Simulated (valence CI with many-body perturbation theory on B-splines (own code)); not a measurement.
**Forbidden lines of Md85+**

Level of theory: valence CI with perturbative core correlation (CI+MBPT): six valence electrons over a frozen Dirac-Fock core [Ne], radial functions for each j: 9 s, 9 p, 8 d, 6 f, 3 g, 1 h, with the one-electron correlation potential Σ1 (screened to all orders), the two-electron term Σ2, the three-electron term Σ3, Breit, model QED; selected single and double excitations, second order for the rest, scaled by the run's own slope (own B-spline code, finite nucleus).

No measured spectrum was set against this ion. As an estimate, large intervals hold to a few tenths of a per cent, small ones and those within an open d or f shell to about a per cent. Among the levels kept, up to 1400 cm⁻¹ of a level comes from second order outside the variational space, and about a tenth of that is noise between levels of different J, which matters for small intervals.

Lines 1 to 45 of 45 in falling wavelength, among levels below 177.19 Ry, chosen from the decays that carry over 1 % of a level's rate. Wavelengths and rates use the calculated energies. Electric multipoles are in the length gauge with retardation, E1 and E2 with the static RPA response of the core. M1 uses the relativistic operator with retardation. Weak lines are less certain than strong ones. Lines between different terms over intervals too small for the method are left out, as are lines whose strength nearly cancels. The highest levels of a list are the least certain.

Levels are named by their leading jj configuration (3d3/2^4 stands for four electrons in 3d with j = 3/2), which in mixed levels can hold well under half, so a name can repeat and another be missing. Letters in brackets count levels of one name in rising energy.

| λ vac (Å) | Upper | Lower | Type | A (s⁻¹) | Branch % |
| --- | --- | --- | --- | --- | --- |
| 25210 | (3s^2 3p1/2^2 3p3/2 3d3/2) J=0 | (3s^2 3p1/2^2 3p3/2 3d3/2) J=1 | M1 | 1.94e+00 | 64.5 |
| 865.7 | (3s^2 3p1/2^2 3p3/2 3d3/2) J=0 | (3s^2 3p1/2^2 3p3/2 3d3/2) J=2 | E2 | 4.78e-01 | 15.9 |
| 415.1 | (3s^2 3p1/2^2 3p3/2^2) J=0 | (3s^2 3p1/2^2 3p3/2^2) J=2 | E2 | 2.65e+01 | 100.0 |
| 37.79 | (3s^2 3p1/2^2 3p3/2 3d5/2) J=4 | (3s^2 3p1/2^2 3p3/2 3d3/2) J=3 | M1 | 2.02e+08 | 99.7 |
| 33.73 | (3s^2 3p1/2^2 3p3/2 3d3/2) J=0 | (3s^2 3p1/2^2 3p3/2^2) J=2 | M2 | 5.87e-01 | 19.6 |
| 7.734 | (3s^2 3p1/2 3p3/2^2 3d5/2) J=4 [a] | (3s^2 3p1/2^2 3p3/2 3d5/2) J=3 | M1 | 1.16e+10 | 29.8 |
| 7.731 | (3s^2 3p1/2 3p3/2^2 3d5/2) J=3 [a] | (3s^2 3p1/2^2 3p3/2 3d5/2) J=3 | M1 | 4.77e+09 | 9.5 |
| 7.650 | (3s^2 3p1/2 3p3/2^2 3d5/2) J=4 [b] | (3s^2 3p1/2^2 3p3/2 3d5/2) J=3 | M1 | 2.72e+09 | 11.2 |
| 7.650 | (3s^2 3p1/2 3p3/2^2 3d5/2) J=4 [b] | (3s^2 3p1/2^2 3p3/2 3d5/2) J=3 | E2 | 2.56e+08 | 1.1 |
| 7.634 | (3s^2 3p1/2 3p3/2^2 3d5/2) J=5 | (3s^2 3p1/2^2 3p3/2 3d5/2) J=3 | E2 | 1.07e+09 | 4.8 |
| 7.611 | (3s^2 3p1/2 3p3/2^2 3d5/2) J=3 [a] | (3s^2 3p1/2^2 3p3/2 3d5/2) J=2 | M1 | 1.87e+10 | 37.2 |
| 7.587 | (3s^2 3p1/2 3p3/2^2 3d3/2) J=2 [a] | (3s^2 3p1/2^2 3p3/2 3d3/2) J=1 | M1 | 5.73e+09 | 5.7 |
| 7.586 | (3s^2 3p1/2 3p3/2^3) J=1 | (3s^2 3p1/2^2 3p3/2^2) J=0 | M1 | 1.25e+10 | 22.8 |
| 7.584 | (3s^2 3p1/2 3p3/2^2 3d3/2) J=2 [a] | (3s^2 3p1/2^2 3p3/2 3d3/2) J=3 | M1 | 4.95e+09 | 4.9 |
| 7.578 | (3s^2 3p1/2 3p3/2^2 3d5/2) J=2 [a] | (3s^2 3p1/2^2 3p3/2 3d5/2) J=1 | M1 | 2.06e+10 | 15.6 |
| 7.576 | (3s^2 3p1/2 3p3/2^2 3d3/2) J=0 | (3s^2 3p1/2^2 3p3/2 3d3/2) J=1 | M1 | 3.78e+10 | 49.1 |
| 7.550 | (3s^2 3p1/2 3p3/2^2 3d5/2) J=4 [a] | (3s^2 3p1/2^2 3p3/2 3d5/2) J=4 | M1 | 2.57e+10 | 66.0 |
| 7.550 | (3s^2 3p1/2 3p3/2^2 3d5/2) J=4 [a] | (3s^2 3p1/2^2 3p3/2 3d5/2) J=4 | E2 | 6.83e+08 | 1.8 |
| 7.546 | (3s^2 3p1/2 3p3/2^2 3d5/2) J=3 [a] | (3s^2 3p1/2^2 3p3/2 3d5/2) J=4 | M1 | 8.91e+09 | 17.7 |
| 7.546 | (3s^2 3p1/2 3p3/2^2 3d5/2) J=3 [a] | (3s^2 3p1/2^2 3p3/2 3d5/2) J=4 | E2 | 1.05e+09 | 2.1 |
| 7.536 | (3s^2 3p1/2 3p3/2^2 3d5/2) J=3 [b] | (3s^2 3p1/2^2 3p3/2 3d5/2) J=1 | E2 | 1.32e+09 | 4.7 |
| 7.535 | (3s^2 3p1/2 3p3/2^2 3d3/2) J=3 [a] | (3s^2 3p1/2^2 3p3/2 3d3/2) J=3 | M1 | 2.28e+10 | 2.9 |
| 7.533 | (3s^2 3p1/2 3p3/2^2 3d5/2) J=4 [b] | (3s^2 3p1/2^2 3p3/2 3d5/2) J=2 | E2 | 1.56e+09 | 6.4 |
| 7.529 | (3s^2 3p1/2 3p3/2^3) J=2 | (3s^2 3p1/2^2 3p3/2^2) J=0 | E2 | 9.61e+08 | 1.7 |
| 7.523 | (3s^2 3p1/2 3p3/2^2 3d3/2) J=2 [a] | (3s^2 3p1/2^2 3p3/2 3d3/2) J=2 | M1 | 1.99e+10 | 19.8 |
| 7.512 | (3s^2 3p1/2 3p3/2^2 3d3/2) J=0 | (3s^2 3p1/2^2 3p3/2 3d3/2) J=2 | E2 | 9.91e+08 | 1.3 |
| 7.496 | (3s^2 3p1/2 3p3/2^2 3d3/2) J=4 | (3s^2 3p1/2^2 3p3/2 3d3/2) J=3 | M1 | 6.32e+09 | 59.2 |
| 7.496 | (3s^2 3p1/2 3p3/2^2 3d3/2) J=4 | (3s^2 3p1/2^2 3p3/2 3d3/2) J=3 | E2 | 2.47e+09 | 23.1 |
| 7.492 | (3s^2 3p1/2 3p3/2^2 3d5/2) J=1 [a] | (3s^2 3p1/2^2 3p3/2 3d5/2) J=2 | M1 | 2.57e+10 | 3.1 |
| 7.470 | (3s^2 3p1/2 3p3/2^2 3d5/2) J=4 [b] | (3s^2 3p1/2^2 3p3/2 3d5/2) J=4 | M1 | 4.54e+09 | 18.7 |
| 7.470 | (3s^2 3p1/2 3p3/2^2 3d5/2) J=4 [b] | (3s^2 3p1/2^2 3p3/2 3d5/2) J=4 | E2 | 1.47e+09 | 6.0 |
| 7.454 | (3s^2 3p1/2 3p3/2^2 3d5/2) J=5 | (3s^2 3p1/2^2 3p3/2 3d5/2) J=4 | M1 | 6.40e+09 | 28.9 |
| 7.454 | (3s^2 3p1/2 3p3/2^2 3d5/2) J=5 | (3s^2 3p1/2^2 3p3/2 3d5/2) J=4 | E2 | 2.23e+09 | 10.1 |
| 7.454 | (3s^2 3p1/2 3p3/2^2 3d5/2) J=3 [b] | (3s^2 3p1/2^2 3p3/2 3d5/2) J=3 | M1 | 3.87e+08 | 1.4 |
| 7.450 | (3s^2 3p1/2 3p3/2^3) J=1 | (3s^2 3p1/2^2 3p3/2^2) J=2 | M1 | 3.26e+10 | 59.5 |
| 7.450 | (3s^2 3p1/2 3p3/2^3) J=1 | (3s^2 3p1/2^2 3p3/2^2) J=2 | E2 | 2.54e+09 | 4.6 |
| 7.437 | (3s^2 3p1/2 3p3/2^2 3d3/2) J=4 | (3s^2 3p1/2^2 3p3/2 3d3/2) J=2 | E2 | 1.08e+09 | 10.1 |
| 7.395 | (3s^2 3p1/2 3p3/2^3) J=2 | (3s^2 3p1/2^2 3p3/2^2) J=2 | M1 | 1.96e+10 | 35.5 |
| 7.395 | (3s^2 3p1/2 3p3/2^3) J=2 | (3s^2 3p1/2^2 3p3/2^2) J=2 | E2 | 3.61e+09 | 6.5 |
| 7.383 | (3s^2 3p1/2 3p3/2^2 3d5/2) J=2 [a] | (3s^2 3p1/2^2 3p3/2 3d5/2) J=2 | M1 | 4.43e+09 | 3.4 |
| 7.343 | (3s^2 3p1/2 3p3/2^2 3d5/2) J=3 [b] | (3s^2 3p1/2^2 3p3/2 3d5/2) J=2 | M1 | 1.22e+09 | 4.4 |
| 7.343 | (3s^2 3p1/2 3p3/2^2 3d5/2) J=3 [b] | (3s^2 3p1/2^2 3p3/2 3d5/2) J=2 | E2 | 3.99e+08 | 1.4 |
| 7.322 | (3s^2 3p1/2 3p3/2^2 3d5/2) J=2 [a] | (3s^2 3p1/2^2 3p3/2 3d5/2) J=4 | E2 | 2.15e+09 | 1.6 |
| 7.283 | (3s^2 3p1/2 3p3/2^2 3d5/2) J=3 [b] | (3s^2 3p1/2^2 3p3/2 3d5/2) J=4 | M1 | 1.68e+10 | 60.1 |
| 7.283 | (3s^2 3p1/2 3p3/2^2 3d5/2) J=3 [b] | (3s^2 3p1/2^2 3p3/2 3d5/2) J=4 | E2 | 8.92e+08 | 3.2 |

Run time: the run behind this took 7.6 min on one thread of Intel Xeon at 2.3 GHz. The host was shared with other jobs.
